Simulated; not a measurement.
Coupled-cluster diagnostics for [GeF3]- (GeF₃⁻).

Geometry of the singlet (r2SCAN-D4/def2-TZVPD):

```xyz
4

Ge   -0.1270    0.7011    0.0657
F    -1.4784   -0.5084   -0.0305
F     0.8172   -0.2186    1.3151
F     0.7882    0.0259   -1.3502
```

Correlated methods freeze 12 core orbitals; core or outer-core shells of Ge are correlated, in sets that lack core-valence functions.

(1) Estimate the CCSD(T) correlation energy, the shares of MP2 and (T), T1 and the reference's ⟨S²⟩ for: charge -1, singlet, own geometry in def2-TZVPPD; and the rough time on 4 threads of Arm Neoverse V2 on a shared host.

## Answers

(1) 
```csv
state,basis,correlation (eV),MP2 share (%),(T) share (%),T1,⟨S²⟩ (pure),wall time
"charge -1, singlet, own geometry",def2-TZVPPD,-28.448,97.5,3.3,0.015,0.00 (0.00),14 s
```
Customary marks for T1 are 0.02 (closed shells), 0.045 (open shells) and about 0.05 (3d metals). T1 stays under 0.02 throughout.
